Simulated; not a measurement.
Reactions of `O=C=N[Si](Cl)(Cl)Cl`.

Program: an electronic-structure code. Geometries: PBE0-D4/def2-TZVP. ΔE: electronic, gas phase. CCSD(T)/CBS is the MP2 limit (def2-TZVPP, def2-QZVPP) plus CCSD(T) − MP2 in def2-TZVPP, frozen cores. This one scheme is used for every species, atoms too. DFT in def2-TZVPP. Open shells (•) are unrestricted, without spin–orbit coupling. Spin–orbit coupling would lower the free atoms: a little for C, Cl, O, Si. def2 core potentials past Kr. For In outer-core shells are correlated without core-valence functions, so the limit isn't a true one: a few kJ/mol of doubt a bond, and 10 to 20 or more in all where bonds break to atoms. Scalar relativity is left out up to krypton. One conformer a species, not always the lowest.

```
                                                                                            reaction  CCSD(T)/CBS(def2) (eV)
                                     `O=C=N[Si](Cl)(Cl)Cl` + `C=CS` → `C=CS[Si](Cl)(Cl)Cl` + `N=C=O`                       ?
                               `O=C=N[Si](Cl)(Cl)Cl` + `O[SiH3]` → `[SiH3]O[Si](Cl)(Cl)Cl` + `N=C=O`                   -0.38
                                                  `O=C=N[Si](Cl)(Cl)Cl` → C• + 3 Cl• + N• + O• + Si•                       ?
                                            `O=C=N[Si](Cl)(Cl)Cl` + H–F → `O=C=N[Si](F)(Cl)Cl` + HCl                   -0.52
                                           `O=C=N[Si](Cl)(Cl)Cl` + H–F → `F[Si](Cl)(Cl)Cl` + `N=C=O`                       ?
                   `O=C=N[Si](Cl)(Cl)Cl` + `C[CH](F)[ZnH]` → `O=C=N[Si](F)(Cl)Cl` + `C[CH](Cl)[ZnH]`                   -0.97
`O=C=N[Si](Cl)(Cl)Cl` + `CC(C)[NH][In]([Cl])[Cl]` → `CC(C)N[Si](Cl)(Cl)Cl` + `O=C=[N][In]([Cl])[Cl]`                   -0.20
                                           `O=C=N[Si](Cl)(Cl)Cl` + H₂O → `O[Si](Cl)(Cl)Cl` + `N=C=O`                   -0.12
                                        `O=C=N[Si](Cl)(Cl)Cl` + CH₃OH → `CO[Si](Cl)(Cl)Cl` + `N=C=O`                   -0.23
                                                `O=C=N[Si](Cl)(Cl)Cl` → `[N]=C=O`• + `Cl[Si](Cl)Cl`•                    5.34
```

Question: Fill in the missing values. (Best estimate.)

Answer: Computed: `O=C=N[Si](Cl)(Cl)Cl` + `C=CS` → `C=CS[Si](Cl)(Cl)Cl` + `N=C=O`: +0.37 eV; `O=C=N[Si](Cl)(Cl)Cl` → C• + 3 Cl• + N• + O• + Si•: +30.90 eV; `O=C=N[Si](Cl)(Cl)Cl` + H–F → `F[Si](Cl)(Cl)Cl` + `N=C=O`: -0.46 eV.

Largest T1 diagnostic: 0.026, for `[N]=C=O`•, so its coupled-cluster energy is less sure.

Wall times of runs on species here (2 to 16 atoms): PBE0-D4/def2-TZVPP single point (21 runs), 0.15 to 11 s each on 2 to 4 threads, plus one NVIDIA H100 GPU for 4 of the runs; CCSD(T)/def2-TZVPP single point (19 runs), 0.25 s to 4.5 min each on 2 to 4 threads, plus one NVIDIA H100 GPU for 4 of the runs; PBE0-D4/def2-TZVP relaxation (21 runs), 0.65 to 80 s each on 2 to 4 threads, plus one NVIDIA H100 GPU for 4 of the runs; PBE0-D4/def2-TZVP vibrational analysis (17 runs), 0.8 s to 3.6 min each on 2 to 4 threads, plus one NVIDIA H100 GPU for 2 of the runs. They ran on various AMD EPYC, Arm Neoverse and Intel Xeon processors (where recorded). Some hosts and some GPUs were shared with other jobs. The program was a development build.
